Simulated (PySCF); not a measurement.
H4Si. Atoms are numbered in the order given.

```xyz
5

Si     0.0000     0.0000     0.0000
H      0.8548    -0.8548    -0.8548
H     -0.8548    -0.8548     0.8548
H     -0.8548     0.8548    -0.8548
H      0.8548     0.8548     0.8548
```

Coordinates come from a TPSSh-D3(BJ)/def2-TZVPD optimisation.

These are r2SCAN/def2-TZVPD (PySCF) values and carry that method's errors.

Mulliken values depend strongly on the basis, most of all with diffuse functions as here. ESP charges are fitted to the potential on shells at 1.4 to 2.0 van der Waals radii. Atomic charges (e):

| atom | meta-Löwdin | IAO | ESP fit | Mulliken |
|---|---|---|---|---|
| Si1 | 0.33 | (withheld) | 0.17 | 0.09 |
| H2 | -0.08 | (withheld) | -0.04 | -0.02 |
| H3 | -0.08 | (withheld) | -0.04 | -0.02 |
| H4 | -0.08 | (withheld) | -0.04 | -0.02 |
| H5 | -0.08 | (withheld) | -0.04 | -0.02 |

Task: What belongs in the gaps? (Estimate from the structure and the level; the computed values follow.)

Result: 
- Si1, IAO: 0.45
- H2, IAO: -0.11
- H3, IAO: -0.11
- H4, IAO: -0.11
- H5, IAO: -0.11
